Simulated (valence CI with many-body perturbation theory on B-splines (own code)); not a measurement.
E1 transitions of Ts112+

Method: valence CI with perturbative core correlation (CI+MBPT): three valence electrons over a frozen Dirac-Fock core [He], radial functions for each j: 11 s, 11 p, 10 d, 8 f, 5 g, 2 h, with the one-electron correlation potential Σ1, the two-electron term Σ2, the three-electron term Σ3, Breit, model QED; selected CI, second order for the rest, scaled by the run's own slope (own B-spline code, finite nucleus).

No measured spectrum was set against this ion. As an estimate, large intervals hold to a few tenths of a per cent, small ones and those within an open d or f shell to about a per cent. The start configuration was taken from a lighter ion of the sequence.

Lines 201 to 250 of 600 in falling wavelength, among levels below 56301 eV, chosen from the strongest by gf and those to the six lowest levels. Wavelengths and rates use the calculated energies. Electric multipoles are in the length gauge, E1 and E2 with the static RPA response of the core. Weak lines are less certain than strong ones. Lines between different terms over intervals too small for the method are left out, as are lines whose strength nearly cancels.

Levels are named by their leading jj configuration (3d3/2^4 stands for four electrons in 3d with j = 3/2), which in mixed levels can hold well under half, so a name can repeat and another be missing. Letters in brackets count levels of one name in rising energy.

```
λ vac (Å)                          Upper                          Lower   A (s⁻¹)  S (a.u.) with core polarisation  S without
    3.785          (2p1/2^2 5p1/2) J=1/2          (2p1/2^2 4d3/2) J=3/2  1.37e+14                         7.35e-03   7.35e-03
    3.783     (2s 2p1/2 5p1/2) J=1/2 [a]     (2s 2p1/2 4d3/2) J=3/2 [a]  1.36e+14                         7.25e-03   7.25e-03
    3.782         (2s 2p1/2 5p1/2) J=3/2         (2s 2p1/2 4d3/2) J=5/2  1.03e+14                         1.11e-02   1.11e-02
    3.780             (2s^2 5p1/2) J=1/2             (2s^2 4d3/2) J=3/2  1.38e+14                         7.34e-03   7.34e-03
    3.774     (2s 2p1/2 5p1/2) J=1/2 [b]     (2s 2p1/2 4d3/2) J=3/2 [b]  7.69e+13                         4.08e-03   4.08e-03
    3.769             (2p1/2^2 5s) J=1/2          (2p1/2^2 4p3/2) J=3/2  2.31e+14                         1.22e-02   1.22e-02
    3.769            (2s 2p1/2 5s) J=3/2     (2s 2p1/2 4p3/2) J=3/2 [b]  5.36e+13                         5.66e-03   5.66e-03
    3.766            (2s 2p1/2 5s) J=3/2         (2s 2p1/2 4p3/2) J=5/2  1.82e+14                         1.92e-02   1.92e-02
    3.765        (2s 2p1/2 5s) J=1/2 [a]     (2s 2p1/2 4p3/2) J=3/2 [a]  2.41e+14                         1.27e-02   1.27e-02
    3.762                (2s^2 5s) J=1/2             (2s^2 4p3/2) J=3/2  2.44e+14                         1.28e-02   1.28e-02
    3.759        (2s 2p1/2 5s) J=1/2 [b]         (2s 2p1/2 4p3/2) J=1/2  1.06e+14                         5.53e-03   5.53e-03
    3.758        (2s 2p1/2 5s) J=1/2 [b]     (2s 2p1/2 4p3/2) J=3/2 [b]  1.36e+14                         7.11e-03   7.11e-03
    3.253     (2s 2p1/2 5p3/2) J=3/2 [b]     (2s 2p1/2 4d5/2) J=5/2 [b]  4.28e+13                         2.91e-03   2.91e-03
    3.251             (2s^2 5p3/2) J=3/2             (2s^2 4d5/2) J=5/2  5.14e+13                         3.49e-03   3.49e-03
    3.251          (2p1/2^2 5p3/2) J=3/2          (2p1/2^2 4d5/2) J=5/2  5.09e+13                         3.45e-03   3.45e-03
    3.251     (2s 2p1/2 5p3/2) J=3/2 [a]     (2s 2p1/2 4d5/2) J=5/2 [a]  5.07e+13                         3.44e-03   3.44e-03
    3.247         (2s 2p1/2 5p3/2) J=5/2         (2s 2p1/2 4d5/2) J=7/2  3.87e+13                         3.92e-03   3.92e-03
    3.155          (2p1/2^2 5g7/2) J=7/2          (2p1/2^2 4f7/2) J=7/2  2.41e+13                         2.98e-03   2.98e-03
    3.154     (2s 2p1/2 5g7/2) J=7/2 [a]     (2s 2p1/2 4f7/2) J=7/2 [a]  2.40e+13                         2.98e-03   2.98e-03
    3.154             (2s^2 5g7/2) J=7/2             (2s^2 4f7/2) J=7/2  2.41e+13                         2.98e-03   2.98e-03
    3.153         (2s 2p1/2 5g7/2) J=9/2         (2s 2p1/2 4f7/2) J=9/2  2.29e+13                         3.54e-03   3.54e-03
    3.117         (2s 2p1/2 5g9/2) J=7/2         (2s 2p1/2 4f7/2) J=5/2  6.48e+14                         7.75e-02   7.75e-02
    3.116     (2s 2p1/2 5g9/2) J=9/2 [b]     (2s 2p1/2 4f7/2) J=7/2 [b]  6.56e+14                         9.80e-02   9.80e-02
    3.116         (2s 2p1/2 5g9/2) J=7/2     (2s 2p1/2 4f7/2) J=7/2 [b]  4.28e+13                         5.11e-03   5.11e-03
    3.116          (2p1/2^2 5g9/2) J=9/2          (2p1/2^2 4f7/2) J=7/2  6.91e+14                         1.03e-01   1.03e-01
    3.115     (2s 2p1/2 5g9/2) J=9/2 [a]     (2s 2p1/2 4f7/2) J=7/2 [a]  6.90e+14                         1.03e-01   1.03e-01
    3.115             (2s^2 5g9/2) J=9/2             (2s^2 4f7/2) J=7/2  6.91e+14                         1.03e-01   1.03e-01
    3.114        (2s 2p1/2 5g9/2) J=11/2         (2s 2p1/2 4f7/2) J=9/2  6.91e+14                         1.24e-01   1.24e-01
    3.114     (2s 2p1/2 5g9/2) J=9/2 [b]         (2s 2p1/2 4f7/2) J=9/2  3.43e+13                         5.11e-03   5.11e-03
    3.083         (2s 2p1/2 5f5/2) J=7/2         (2s 2p1/2 4d5/2) J=7/2  2.67e+13                         3.08e-03   3.08e-03
    3.030         (2s 2p1/2 5g7/2) J=5/2         (2s 2p1/2 4f5/2) J=3/2  6.15e+14                         5.07e-02   5.07e-02
    3.029     (2s 2p1/2 5g7/2) J=7/2 [b]     (2s 2p1/2 4f5/2) J=5/2 [b]  6.36e+14                         6.98e-02   6.98e-02
    3.029         (2s 2p1/2 5g7/2) J=5/2     (2s 2p1/2 4f5/2) J=5/2 [b]  7.58e+13                         6.24e-03   6.24e-03
    3.029          (2p1/2^2 5g7/2) J=7/2          (2p1/2^2 4f5/2) J=5/2  6.93e+14                         7.60e-02   7.60e-02
    3.028     (2s 2p1/2 5g7/2) J=7/2 [a]     (2s 2p1/2 4f5/2) J=5/2 [a]  6.93e+14                         7.60e-02   7.60e-02
    3.028             (2s^2 5g7/2) J=7/2             (2s^2 4f5/2) J=5/2  6.93e+14                         7.60e-02   7.60e-02
    3.027         (2s 2p1/2 5g7/2) J=9/2         (2s 2p1/2 4f5/2) J=7/2  6.93e+14                         9.49e-02   9.49e-02
    3.027     (2s 2p1/2 5g7/2) J=7/2 [b]         (2s 2p1/2 4f5/2) J=7/2  5.69e+13                         6.23e-03   6.23e-03
    3.024          (2p1/2^2 5f7/2) J=7/2          (2p1/2^2 4d5/2) J=5/2  4.20e+14                         4.59e-02   4.59e-02
    3.024         (2s 2p1/2 5f7/2) J=5/2         (2s 2p1/2 4d5/2) J=3/2  3.58e+14                         2.93e-02   2.93e-02
    3.023     (2s 2p1/2 5f7/2) J=7/2 [b]     (2s 2p1/2 4d5/2) J=5/2 [b]  3.81e+14                         4.16e-02   4.16e-02
    3.023         (2s 2p1/2 5f7/2) J=5/2     (2s 2p1/2 4d5/2) J=5/2 [b]  4.50e+13                         3.68e-03   3.68e-03
    3.021     (2s 2p1/2 5f7/2) J=7/2 [a]     (2s 2p1/2 4d5/2) J=5/2 [a]  4.15e+14                         4.52e-02   4.52e-02
    3.019         (2s 2p1/2 5f7/2) J=9/2         (2s 2p1/2 4d5/2) J=7/2  4.21e+14                         5.71e-02   5.71e-02
    3.019             (2s^2 5f7/2) J=7/2             (2s^2 4d5/2) J=5/2  4.20e+14                         4.56e-02   4.56e-02
    3.018     (2s 2p1/2 5f7/2) J=7/2 [b]         (2s 2p1/2 4d5/2) J=7/2  3.44e+13                         3.73e-03   3.73e-03
    2.939         (2s 2p1/2 5d3/2) J=5/2         (2s 2p1/2 4p3/2) J=5/2  3.84e+13                         2.88e-03   2.88e-03
    2.850     (2s 2p1/2 3d3/2) J=3/2 [b]     (2s 2p1/2 3p1/2) J=1/2 [b]  1.02e+14                         4.65e-03   4.65e-03
    2.847  (2p1/2 2p3/2 3d3/2) J=5/2 [b]  (2p1/2 2p3/2 3p1/2) J=3/2 [b]  1.19e+14                         8.12e-03   8.12e-03
    2.844         (2s 2p1/2 3d3/2) J=1/2     (2s 2p1/2 3p1/2) J=1/2 [b]  1.40e+14                         3.18e-03   3.18e-03
```

Timing: the run behind this took 1.9 min (wall time) on one thread of Arm Neoverse V2. The host was shared, so the time is rough.
